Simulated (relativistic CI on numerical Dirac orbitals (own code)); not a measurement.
Electric-dipole transitions in Md XX

Method of calculation: Dirac-Coulomb-Breit CI, separate exchange-only KLI orbitals for each configuration, QED by a radiative potential, unscaled Slater integrals (own radial code, finite nucleus).

CI space (outside the closed core [Xe] 4f14): 5d10 5f2 6s2, 5d10 5f3 6s, 5d10 5f 6s2 6p, 5d10 5f2 6s 6p, 5d10 5f 6s 6p2, 5d10 5f2 6s 6d, 5d10 5f 6s2 5g, 5d9 5f3 6s2, 5d10 6s2 6p 6d, 5d10 5f 6s2 6d, 5d10 5f2 6s 6f, 5d10 5f3 6d, 5d10 6s2 5g 6p, 5d10 5f2 6p 6d, 5d10 5f 6s2 7s, 5d10 5f3 5g, 5d10 5f2 6s 6g, 5d10 5f 6s2 6f, 5d10 5f 6s 6p 6f, 5d10 5f2 6s 5g, 5d10 5f 6s 6d2, 5d10 5f2 5g 6p, 5d10 5f4, 5d9 5f5, 5d10 6s2 6p2, 5d10 6s 6p3, 5d10 6s 6p2 6d, 5d10 6s2 6d2, 5d10 6s 6p 6d2, 5d10 6s 6d3, 5d10 6s2 5g2, 5d10 6s 5g2 6p, 5d10 6s 5g2 6d, 5d10 6s2 6p 6f, 5d10 6s 6p2 6f, 5d10 6s 6p 6d 6f, 5d10 6s2 6f2, 5d10 6s 6p 6f2, 5d10 6s 6d 6f2. Double excitations out of closed p, d and f shells are left out; levels of such configurations are missing from the list, as are those of other unlisted configurations, and high levels can miss mixing partners. Some configurations lack a partner that the ground configuration has and come out too high, among them 5d10 5f2 6s 6f, 5d10 5f2 6s 6g, 5d10 5f2 6s 5g.

```
λ vac (nm)                     Lower                       Upper   A (s⁻¹)        gf  Branching (%)
    12.426     5d10 5f2 6s2 3H_4 [1]  5d10 5f 6s2 6d 3G°_3 [398]  1.55e+11  2.51e+00           29.0
    12.605     5d10 5f2 6s2 3F_2 [2]  5d10 5f 6s2 6d 3F°_2 [397]  1.25e+11  1.49e+00           26.1
    13.962  5d10 5f 6s2 6p 3G_3 [13]  5d10 5f 6s2 6d 3G°_3 [398]  2.16e+11  4.42e+00           40.5
    14.022  5d10 5f 6s2 6p 3G_3 [13]  5d10 5f 6s2 6d 3H°_4 [396]  3.25e+11  8.61e+00           87.0
    14.144  5d10 5f 6s2 6p 3D_3 [16]  5d10 5f 6s2 6d 3G°_4 [400]  1.37e+11  3.70e+00           29.2
    14.225  5d10 5f 6s2 6p 3F_2 [14]  5d10 5f 6s2 6d 3F°_2 [397]  2.44e+11  3.70e+00           50.8
    14.242  5d10 5f 6s2 6p 3G_4 [17]  5d10 5f 6s2 6d 3G°_4 [400]  2.02e+11  5.54e+00           43.2
    17.088  5d10 5f 6s2 6p 3G_4 [17]  5d10 5f 6s 6p2 3F°_3 [391]  1.85e+11  5.66e+00           92.4
    17.234  5d10 5f 6s2 6p 3D_3 [16]  5d10 5f 6s 6p2 3G°_4 [389]  1.32e+11  5.30e+00           64.6
    17.309  5d10 5f 6s2 6p 3F_2 [14]  5d10 5f 6s 6p2 3G°_3 [383]  1.43e+11  4.51e+00           79.9
    17.406  5d10 5f 6s2 6p 3G_4 [17]  5d10 5f 6s 6p2 3G°_5 [388]  9.99e+10  4.99e+00           93.1
    17.477  5d10 5f 6s2 6p 3D_3 [16]  5d10 5f 6s 6p2 3D°_3 [387]  1.18e+11  3.79e+00           90.0
    17.730    5d10 5f2 6s2 1I_6 [11]  5d10 5f2 6s 6p 1H°_5 [361]  7.81e+10  4.05e+00           95.5
    17.824     5d10 5f2 6s2 3F_2 [2]  5d10 5f2 6s 6p 3G°_3 [313]  5.43e+10  1.81e+00           56.6
    17.890     5d10 5f2 6s2 3H_6 [7]  5d10 5f2 6s 6p 3G°_5 [343]  9.37e+10  4.95e+00           80.6
    17.983    5d10 5f2 6s2 1I_6 [11]  5d10 5f2 6s 6p 1K°_7 [357]  1.19e+11  8.64e+00           99.7
    17.989     5d10 5f2 6s2 3F_3 [5]  5d10 5f2 6s 6p 3F°_3 [328]  1.01e+11  3.42e+00           97.3
    17.994    5d10 5f2 6s2 3F_4 [10]  5d10 5f2 6s 6p 3F°_4 [353]  1.01e+11  4.39e+00           97.7
    18.020     5d10 5f2 6s2 3F_3 [5]  5d10 5f2 6s 6p 3G°_4 [326]  6.13e+10  2.68e+00           64.7
    18.029     5d10 5f2 6s2 3H_5 [3]  5d10 5f2 6s 6p 3I°_6 [319]  1.02e+11  6.44e+00           99.2
    18.037     5d10 5f2 6s2 3F_2 [2]  5d10 5f2 6s 6p 3F°_2 [305]  9.09e+10  2.22e+00           96.2
    18.039     5d10 5f2 6s2 3H_6 [7]  5d10 5f2 6s 6p 3I°_7 [339]  1.19e+11  8.68e+00           99.8
    18.058    5d10 5f2 6s2 3F_4 [10]  5d10 5f2 6s 6p 3D°_3 [352]  8.27e+10  2.83e+00           86.9
    18.059     5d10 5f2 6s2 3H_4 [1]  5d10 5f2 6s 6p 3I°_5 [294]  1.02e+11  5.49e+00           98.7
    18.095     5d10 5f2 6s2 3H_5 [3]  5d10 5f2 6s 6p 3H°_5 [317]  7.36e+10  3.98e+00           88.1
    18.132    5d10 5f2 6s2 3F_4 [10]  5d10 5f2 6s 6p 3G°_5 [351]  1.04e+11  5.64e+00           89.1
    18.164     5d10 5f2 6s2 1G_4 [4]  5d10 5f2 6s 6p 3G°_5 [322]  8.00e+10  4.36e+00           95.9
    18.170     5d10 5f2 6s2 3H_6 [7]  5d10 5f2 6s 6p 3H°_6 [334]  9.97e+10  6.42e+00           95.8
    18.411     5d10 5f2 6s2 3H_4 [1]  5d10 5f2 6s 6p 5F°_4 [285]  4.39e+10  2.01e+00           95.3
    18.444    5d10 5f2 6s2 1I_6 [11]  5d10 5f2 6s 6p 1I°_6 [347]  1.12e+11  7.41e+00           97.5
```

Terms are leading LS components. Brackets give the number of a level in order of energy, since labels repeat. The list gives strong lines, with weight on those to low levels, without lines whose two gauges differ by over a factor of 2.5, among the lowest 400 of 8264 levels, so that lines to higher ones, which can be the strongest, are missing. Levels whose partners in the same complex of configurations lie outside the list can be far off, and so can their lines. Rates are taken at the computed energies, electric ones in the length gauge.

At this charge transitions that keep the count of f electrons are usually good to a few per cent. Terms inside the open d or f shell come out 10 to 20 % too wide with unscaled integrals. Levels that differ in their count of f electrons can be misplaced by several ten thousand cm⁻¹, since the correlation energy of f electrons is missing or only estimated; rates across such gaps can be off by orders of magnitude.

LS names give the leading component of a level, which can be under half, so a name can repeat, a term be missing and a line seem to break the LS rules.

Cost: the run behind this took 15 s (wall time) on one thread of Intel Xeon 6975P-C (Granite Rapids). The host was shared with other jobs, which can slow a run.
